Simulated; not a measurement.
CH6NPSi can be A, `PN1C[SiH2]1`, or B, `C=NP[SiH3]`.

Program: an electronic-structure code. Geometries: PBE0-D4/def2-TZVP. ΔE: electronic, gas phase. CCSD(T)/CBS adds triple-zeta CCSD(T) − MP2 to the extrapolated MP2 energy (def2 sets, frozen cores). Functionals use def2-TZVPP. B3LYP here is the variant with VWN-RPA as its local correlation; programs differ in this. One conformer a species, not always the lowest.

A:

```xyz
10

P     0.973    0.700   -1.585
N     0.536    0.119   -0.063
C    -0.480   -0.887    0.328
Si   -0.173    0.557    1.423
H    -0.285    0.658   -2.269
H     1.399   -0.519   -2.189
H    -0.086   -1.880    0.537
H    -1.386   -0.902   -0.282
H     0.667    0.500    2.639
H    -1.167    1.655    1.462
```

B:

Z-matrix (Å, degrees):
```
Si
P 1 2.265
H 1 1.487 2 107.3
H 1 1.487 2 109.9 3 118.2
H 1 1.488 2 112.0 3 -121.1
N 2 1.717 1 104.5 3 161.4
H 2 1.417 1 94.3 3 62.9
C 6 1.261 2 123.9 1 48.8
H 8 1.099 6 124.8 2 -6.0
H 8 1.092 6 118.9 2 174.0
```

Problem. Which isomer does CCSD(T)/CBS put lower? Give the gap. (Estimate.)

Solution. The calculation gave: B, by 12.6 kJ/mol.

Problem. Give E(B) − E(A) in kJ/mol with CCSD(T)/def2-TZVPP, PBE-D4, PBE0-D4, CCSD/def2-TZVPP, HF/def2-TZVPP, ωB97M-V, B3LYP. (An estimate is asked.)

Solution. Computed: CCSD(T)/def2-TZVPP -16.3, PBE-D4 -20.7, PBE0-D4 -9.8, CCSD/def2-TZVPP -13.3, HF/def2-TZVPP -22.2, ωB97M-V -5.2, B3LYP -22.0. None reverses the order clearly.

Problem. Does the order hold for the free energy at 298.15 K (harmonic terms from PBE0-D4)? (Estimate.)

Solution. The program gave: Yes: G(B) − G(A) = -20.9 kJ/mol, for one conformer each.

Largest T1 diagnostic: 0.015.

Leaving LDA and LC-ωPBE aside and taking each functional with its dispersion term where it has one, the values, not all of them listed here, spread over 31.8 kJ/mol, from BLYP-D4 to PBE-QIDH. LDA lies +23.7 kJ/mol from PBE without D4. At CCSD(T), def2-SVP lies −16.6 kJ/mol from the extrapolated value and def2-TZVPP −3.7 kJ/mol.

Wall-clock times of runs on species here (10 atoms): BLYP-D4/def2-TZVPP single point (2 runs), 3 to 13 s each; LC-wPBE/def2-TZVPP single point (2 runs), 4 to 18 s each; CCSD(T)/def2-SVP single point (2 runs), 4 to 24 s each; B97M-V/def2-TZVPP single point (2 runs), 15 to 35 s each; PBE0-D4/def2-TZVP relaxation (2 runs), 45 s to 2.6 min each; PBE0-D4/def2-TZVP vibrational analysis (2 runs), 3.1 to 5.7 min each. They ran on 2 threads of AMD EPYC or Arm Neoverse V1. The hosts were shared, and the program was a development build.
